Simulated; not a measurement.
Problem. The mean radii <r> (bohr) of the occupied orbitals of an atom or ion are listed with their occupations. All-electron calculation, scalar-relativistic Kohn-Sham, SCAN, spin-polarised, spherical densities, finite nucleus; meta-GGA in the generalised Kohn-Sham scheme; Fermi nuclear charge, rms radius of each element as measured or else 0.836 A^(1/3) + 0.57 fm. Program: a radial shooting solver on a logarithmic mesh with Libxc functionals.

| orbital | occ. | <r> |
|---|---|---|
| 1s | 2 | 0.01456 |
| 2s | 2 | 0.06116 |
| 2p | 6 | 0.05637 |
| 3s | 2 | 0.1575 |
| 3p | 6 | 0.1608 |
| 3d | 10 | 0.1461 |
| 4s | 2 | 0.3416 |
| 4p | 6 | 0.3646 |
| 4d | 10 | 0.3771 |
| 4f | 14 | 0.3720 |
| 5s | 2 | 0.6698 |

Name the element and its charge. Open shells, if any, are filled with parallel spins first.

Solution. Z = 88, radium, charge +26: Ra26+ in [Kr] 4d10 4f14 5s2. The 1s radius gives Z: for a bare nucleus <r> = (2 gamma + 1)/(2Z) with gamma = sqrt(1 - (Z/c)^2), 0.01439 bohr for Z = 88, and screening makes it slightly larger (0.01456 here). The occupations add up to 62, and the charge is Z minus that.

Run time: the calculation behind this took 0.19 s of wall time on one thread (processor not recorded).
